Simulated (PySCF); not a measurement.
Identify the unknown among the candidates.

All candidates are C3H14Ge2OSi.

* NMR, other nuclei: isotropic shieldings of nuclei other than C and H, by class: 274 (1 O), 451 (1 Si), 1371 (1 Ge), 1656 (1 Ge) ppm [GIAO B97-2/pcSseg-1]
* Dipole: 1.05 D [CAM-B3LYP/def2-SVPD]
* Triplet: lowest triplet excitation (Tamm–Dancoff): 5.70 eV [TDA CAM-B3LYP/def2-SVPD]
* Rotational structure: rotational constants A, B, C: 1.396, 0.602, 0.453 GHz [PBE0-D3(BJ)/def2-SVP]
* 13C NMR: chemical shifts (computed TMS as zero) by class: 72.2 (1 C), 25.7 (2 C) ppm [GIAO B97-2/pcSseg-1]
* Polarisability: 137.5 au [CAM-B3LYP/def2-SVPD]
* 1H NMR: chemical shifts (computed TMS as zero) by class: 5.34 (2 H), 3.67 (3 H), 3.57 (1 H), 3.55 (2 H), 1.15 (6 H) ppm [GIAO B97-2/pcSseg-1]
* UV, strongest line: among the 10 lowest singlet transitions: S4 at 6.99 eV (177 nm, f = 0.205) [TDDFT CAM-B3LYP/def2-SVPD]

Gas-phase values; electronic properties from PySCF, density fitting. Levels stand in brackets. Isolated species at its PBE0-D3(BJ)/def2-SVP geometry (one conformer only). The calculation is non-relativistic and has no spin–orbit coupling, an omission that weighs most on germanium. NMR classes are plain means over equivalent atoms (diastereotopic ones count apart unless rotation or inversion swaps them), as if these changed places fast.

Problem. Which candidate is it?
A. `C[Si](C)(C)[O][GeH2][GeH3]`
B. `CC(C)[O][Ge@H]([SiH3])[GeH3]`
C. `[CH3][GeH]([CH3])[O][GeH2][CH2][SiH3]`
D. `CC(C)[O][GeH2][GeH2][SiH3]`

Solution. D. It is `CC(C)[O][GeH2][GeH2][SiH3]`. Numbering: `[CH3:1][CH:2]([CH3:3])[O:4][GeH2:5][GeH2:6][SiH3:7]`. 3 carbons fall into 2 classes; from least to most shielded: sp3 carbon bound to oxygen [C2] (72.2 ppm), methyl carbon [C1/C3] (25.7 ppm, 2 C, up to 2.7 ppm apart in this geometry). Hydrogen classes from least to most shielded: 2 H on a germanium bonded to Ge, O and 2 H, Ge5 (5.34 ppm), 3 H on an SiH3 silicon, Si7 (3.67 ppm), 1 H on an sp3 carbon bound to oxygen, C2 (3.57 ppm), 2 H on a germanium bonded to Ge, Si and 2 H, Ge6 (3.55 ppm), 6 H on 2 methyl carbons, C1/C3 (1.15 ppm, a mean of values up to 0.6 ppm apart in this geometry). The other shieldings belong to: 274 ppm, oxygen bonded to C and Ge [O4]; 451 ppm, SiH3 silicon [Si7]; 1371 ppm, germanium bonded to Ge, O and 2 H [Ge5]; 1656 ppm, germanium bonded to Ge, Si and 2 H [Ge6]. The optimised geometry has point group C1 and is an asymmetric top. NMR values of atoms bound to Ge lack the spin–orbit term that these neighbours bring.

The others, at the same levels:
- `C[Si](C)(C)[O][GeH2][GeH3]` fails: it has 1 carbon class against 2; its computed 13C shifts are 1.8 (3 C) ppm, 1H shifts are 5.39 (2 H), 3.64 (3 H), 0.08 (9 H) ppm and static isotropic polarisability is 128.5 au (against 137.5 au).
- `[CH3][GeH]([CH3])[O][GeH2][CH2][SiH3]` fails: its computed 13C shifts are 1.2 (2 C), -4.9 (1 C) ppm, 1H shifts are 5.19 (1 H), 5.15 (2 H), 3.95 (3 H), 0.37 (6 H), 0.10 (2 H) ppm and lowest triplet excitation (Tamm–Dancoff) is 6.53 eV (against 5.70 eV).
- `CC(C)[O][Ge@H]([SiH3])[GeH3]` fails: it has 3 carbon classes against 2; its computed 13C shifts are 71.6 (1 C), 27.3 (1 C), 25.2 (1 C) ppm, 1H shifts are 5.65 (1 H), 3.71 (3 H), 3.65 (3 H), 3.49 (1 H), 1.16 (3 H), 1.12 (3 H) ppm and rotational constant A is 0.967 GHz (against 1.396 GHz).

Each candidate is one conformer, not necessarily the lowest. The conformers computed, where there is a choice (atom-mapped SMILES and torsion angles):
- `[CH3:1][CH:2]([CH3:3])[O:4][GeH2:5][GeH2:6][SiH3:7]`: C1–C2–O4–Ge5 82°, C2–O4–Ge5–Ge6 174°, O4–Ge5–Ge6–Si7 2°
- `[CH3:1][Si:2]([CH3:3])([CH3:4])[O:5][GeH2:6][GeH3:7]`: C1–Si2–O5–Ge6 41°, Si2–O5–Ge6–Ge7 47°
- `[CH3:1][GeH:2]([CH3:3])[O:4][GeH2:5][CH2:6][SiH3:7]`: C1–Ge2–O4–Ge5 85°, Ge2–O4–Ge5–C6 89°, O4–Ge5–C6–Si7 28°
- `[CH3:1][CH:2]([CH3:3])[O:4][Ge@H:5]([SiH3:6])[GeH3:7]`: C1–C2–O4–Ge5 66°, C2–O4–Ge5–Si6 159°

Wall time of the runs with 21 atoms in the input: B97-2/pcSseg-1 NMR shielding (4 runs), 46 to 56 s each; PBE0-D3(BJ)/def2-SVP geometry optimisation (2 runs), 4.2 to 8 min each; TDDFT CAM-B3LYP/def2-SVPD (3 runs), 8.2 to 15 min each. They ran on one thread of Arm Neoverse V2. The times give a sense of scale, and aren't a controlled comparison. The hosts were shared, so the times are rough.
